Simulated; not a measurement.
At4+, configuration [Hg] 6p1.

Method: scalar-relativistic Kohn-Sham, PBEsol, spin-polarised, spherical densities, point nucleus; open shells are filled with parallel spins first (spin-orbit coupling, left out, can overturn this in heavy ions); computed with a radial shooting solver on a logarithmic mesh with Libxc functionals.

Energy parts (eV):
part                       energy
total                  -622012.62
kinetic                 711074.52
electron-nucleus      -1555823.42
Hartree                 233727.47
exchange-correlation    -10991.19

Orbitals (lengths in bohr, moments of r in powers of bohr):
| orbital | occ. | eigenvalue (eV) | <1/r> | <r> | <r^4> |
|---|---|---|---|---|---|
| 1s up | 1 | -95955.59 | 107.4 | 0.01528 | 2.949e-07 |
| 1s down | 1 | -95955.57 | 107.4 | 0.01528 | 2.949e-07 |
| 2s up | 1 | -17430.84 | 25.24 | 0.06429 | 0.00004192 |
| 2s down | 1 | -17430.83 | 25.24 | 0.06429 | 0.00004192 |
| 2p up | 3 | -14827.84 | 21.86 | 0.05884 | 0.00003571 |
| 2p down | 3 | -14827.82 | 21.86 | 0.05884 | 0.00003571 |
| 3s up | 1 | -4284.918 | 9.343 | 0.1659 | 0.001495 |
| 3s down | 1 | -4284.901 | 9.343 | 0.1659 | 0.001495 |
| 3p up | 3 | -3546.758 | 8.371 | 0.1685 | 0.001699 |
| 3p down | 3 | -3546.739 | 8.371 | 0.1685 | 0.001699 |
| 3d up | 5 | -2829.407 | 7.833 | 0.1528 | 0.001305 |
| 3d down | 5 | -2829.390 | 7.833 | 0.1528 | 0.001305 |
| 4s up | 1 | -1041.328 | 4.043 | 0.3633 | 0.03184 |
| 4s down | 1 | -1041.301 | 4.043 | 0.3633 | 0.03184 |
| 4p up | 3 | -799.6524 | 3.612 | 0.3885 | 0.04314 |
| 4p down | 3 | -799.6230 | 3.612 | 0.3885 | 0.04314 |
| 4d up | 5 | -531.0048 | 3.255 | 0.4065 | 0.05659 |
| 4d down | 5 | -530.9719 | 3.255 | 0.4064 | 0.05658 |
| 4f up | 7 | -237.0299 | 2.883 | 0.4177 | 0.08076 |
| 4f down | 7 | -236.9935 | 2.883 | 0.4176 | 0.08073 |
| 5s up | 1 | -228.7716 | 1.745 | 0.7878 | 0.6859 |
| 5s down | 1 | -228.6952 | 1.745 | 0.7878 | 0.6854 |
| 5p up | 3 | -158.9378 | 1.501 | 0.8937 | 1.177 |
| 5p down | 3 | -158.8542 | 1.502 | 0.8933 | 1.173 |
| 5d up | 5 | -81.4310 | 1.180 | 1.110 | 3.131 |
| 5d down | 5 | -81.2251 | 1.184 | 1.107 | 3.069 |
| 6s up | 1 | -58.4393 | 0.7137 | 1.811 | 18.83 |
| 6s down | 1 | -57.4877 | 0.7187 | 1.803 | 18.59 |
| 6p up | 1 | -42.6156 | 0.5884 | 2.166 | 38.85 |
| 6p down | 0 | -41.4939 | 0.5896 | 2.166 | 39.15 |

The highest occupied level is 6p up at -42.616 eV. The density falls to 0.001 e/bohr^3 at r = 3.47 bohr.

Time and hardware: the run behind this took 0.26 s of wall time on one thread (processor not recorded).
